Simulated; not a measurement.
Reactions of `B[CH]([GaH2])CO`.

Calculated with an electronic-structure code (gas phase, PBE0-D4/def2-TZVP geometries, no zero-point term in ΔE). CCSD(T)/CBS adds triple-zeta CCSD(T) − MP2 to the extrapolated MP2 energy (def2 sets, frozen cores). This one scheme is used for every species. Functionals use def2-TZVPP. For Ga outer-core shells are correlated without core-valence functions, which leaves a few kJ/mol of doubt a bond. Scalar relativity is left out up to krypton. One conformer a species, not always the lowest. Close contacts that the SMILES don't draw, and that count in the energies: O···Ga 2.13 Å in `B[CH]([GaH2])CO`; Ga···O 2.21 Å in `OC[CH2][GaH2]`.

```json
{"reaction": "`B[CH]([GaH2])CO` + ethanol → `CC[O][GaH2]` + `BCCO`", "PBE-D4 (kJ/mol)": "14", "ωB97M-V (kJ/mol)": "12", "B2PLYP (kJ/mol)": "2", "MP2/CBS(def2) (kJ/mol)": "18", "CCSD(T)/CBS(def2) (kJ/mol)": "14"}
{"reaction": "`B[CH]([GaH2])CO` + `NCS` → `BSCN` + `OC[CH2][GaH2]`", "PBE-D4 (kJ/mol)": "-47", "ωB97M-V (kJ/mol)": "-45", "B2PLYP (kJ/mol)": "-49", "MP2/CBS(def2) (kJ/mol)": "-44", "CCSD(T)/CBS(def2) (kJ/mol)": "-44"}
{"reaction": "`B[CH]([GaH2])CO` + HCl → `[Cl][GaH2]` + `BCCO`", "PBE-D4 (kJ/mol)": "-51", "ωB97M-V (kJ/mol)": "-58", "B2PLYP (kJ/mol)": "-66", "MP2/CBS(def2) (kJ/mol)": "-48", "CCSD(T)/CBS(def2) (kJ/mol)": "-51"}
{"reaction": "`B[CH]([GaH2])CO` + H₂O → `[OH][GaH2]` + `BCCO`", "PBE-D4 (kJ/mol)": "8", "ωB97M-V (kJ/mol)": "4", "B2PLYP (kJ/mol)": "-8", "MP2/CBS(def2) (kJ/mol)": "15", "CCSD(T)/CBS(def2) (kJ/mol)": "11"}
{"reaction": "`B[CH]([GaH2])CO` + `[OH][Al]([OH])[F]` → `B[O][Al]([OH])[F]` + `OC[CH2][GaH2]`", "PBE-D4 (kJ/mol)": "-66", "ωB97M-V (kJ/mol)": "-77", "B2PLYP (kJ/mol)": "-84", "MP2/CBS(def2) (kJ/mol)": "-71", "CCSD(T)/CBS(def2) (kJ/mol)": "-75"}
{"reaction": "`B[CH]([GaH2])CO` + CH₃OH → `C[O][GaH2]` + `BCCO`", "PBE-D4 (kJ/mol)": "9", "ωB97M-V (kJ/mol)": "7", "B2PLYP (kJ/mol)": "-5", "MP2/CBS(def2) (kJ/mol)": "14", "CCSD(T)/CBS(def2) (kJ/mol)": "10"}
{"reaction": "`B[CH]([GaH2])CO` + `C=CNCF` → `BC(=C)NCF` + `OC[CH2][GaH2]`", "PBE-D4 (kJ/mol)": "36", "ωB97M-V (kJ/mol)": "35", "B2PLYP (kJ/mol)": "31", "MP2/CBS(def2) (kJ/mol)": "37", "CCSD(T)/CBS(def2) (kJ/mol)": "34"}
{"reaction": "`B[CH]([GaH2])CO` + `O[SiH](S)Cl` → `S[SiH](Cl)[O][GaH2]` + `BCCO`", "PBE-D4 (kJ/mol)": "-10", "ωB97M-V (kJ/mol)": "-18", "B2PLYP (kJ/mol)": "-27", "MP2/CBS(def2) (kJ/mol)": "-12", "CCSD(T)/CBS(def2) (kJ/mol)": "-16"}
{"reaction": "`B[CH]([GaH2])CO` + `CC(C)N` → `BNC(C)C` + `OC[CH2][GaH2]`", "PBE-D4 (kJ/mol)": "-92", "ωB97M-V (kJ/mol)": "-95", "B2PLYP (kJ/mol)": "-99", "MP2/CBS(def2) (kJ/mol)": "-91", "CCSD(T)/CBS(def2) (kJ/mol)": "-93"}
{"reaction": "`B[CH]([GaH2])CO` + `C#CS` → `C#CSCO` + `B[CH2][GaH2]`", "PBE-D4 (kJ/mol)": "31", "ωB97M-V (kJ/mol)": "41", "B2PLYP (kJ/mol)": "33", "MP2/CBS(def2) (kJ/mol)": "40", "CCSD(T)/CBS(def2) (kJ/mol)": "42"}
```

Largest T1 diagnostic: 0.015, for `C[O][GaH2]`.

Wall-clock times of runs on species here (2 to 15 atoms): PBE-D4/def2-TZVPP single point (24 runs), 0.25 to 4 s each on 2 to 4 threads, plus one NVIDIA H100 GPU for one of the runs; PBE0-D4/def2-TZVPP single point (24 runs), 0.2 to 4.9 s each on 2 to 4 threads, plus one NVIDIA H100 GPU for one of the runs; B97M-V/def2-TZVPP single point (22 runs), 0.55 to 18 s each on 2 to 4 threads; PBE0-D4/def2-TZVP relaxation (24 runs), 0.65 s to 3 min each on 2 to 4 threads, plus one NVIDIA H100 GPU for one of the runs; CCSD(T)/def2-TZVPP single point (24 runs), 0.25 s to 11 min each on 2 to 4 threads, plus one NVIDIA H100 GPU for one of the runs; PBE0-D4/def2-TZVP vibrational analysis (22 runs), 0.8 s to 3.8 min each on 2 to 4 threads. They ran on various AMD EPYC, Arm Neoverse and Intel Xeon processors (where recorded). Some hosts and some GPUs were shared with other jobs. The program was a development build.
